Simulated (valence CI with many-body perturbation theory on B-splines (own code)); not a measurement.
**Bh³⁶⁺ in three bases**

Calculated by relativistic CI+MBPT: three valence electrons over a frozen Dirac-Fock core [Xe] 4f14, radial functions for each j: 7 s, 7 p, 8 d, 6 f, 4 g, 1 h, with the one-electron correlation potential Σ1, the two-electron term Σ2, the three-electron term Σ3, Breit, model QED; selected CI, second order for the rest, scaled by the run's own slope (own B-spline code, finite nucleus).

No measured spectrum was set against this ion. As an estimate, large intervals hold to a few tenths of a per cent, small ones and those within an open d or f shell to about a per cent. Only levels of the ground parity were solved; by the run's estimate the other parity begins above the list, which can be wrong where configurations are misplaced.

The reference run has the lowest level (5d3/2^3) J=3/2 and an ionisation energy of 1238.74 eV. Its largest variational space holds 4679 state functions.

Levels are named by their leading jj configuration (3d3/2^4 stands for four electrons in 3d with j = 3/2), which in mixed levels can hold well under half, so a name can repeat and another be missing. Letters in brackets count levels of one name in rising energy.

Changed runs:
A. basis 6 s, 6 p, 5 d, 5 f, 1 g
B. basis 5 s, 5 p, 4 d, 4 f

Excitation energies of the reference run in cm⁻¹, and shifts in cm⁻¹:

```
                    Level  Reference       A      B
(5d3/2^2 5d5/2) J=5/2 [a]     223972    -188   -599
    (5d3/2^2 5d5/2) J=3/2     236677    -154   -186
    (5d3/2^2 5d5/2) J=1/2     250074     -94   +165
    (5d3/2^2 5d5/2) J=9/2     250078     -15   +355
    (5d3/2^2 5d5/2) J=7/2     250172     -45   +188
(5d3/2^2 5d5/2) J=5/2 [b]     306219     +96   +970
(5d3/2 5d5/2^2) J=7/2 [a]     469542    -194   -491
    (5d3/2 5d5/2^2) J=9/2     482666    -143   -135
(5d3/2 5d5/2^2) J=3/2 [a]     491673    -105   -105
    (5d3/2 5d5/2^2) J=1/2     498821     -71   +331
(5d3/2 5d5/2^2) J=5/2 [a]     499950    -127    +80
   (5d3/2 5d5/2^2) J=11/2     505642     -21   +643
   Ionisation energy (eV)    1238.74  -0.049  -0.14
```

Time and hardware: 3 timed runs behind this took 56 to 65 s of wall time each, on one thread of Arm Neoverse V1. The hosts were shared with other jobs, which can slow a run.
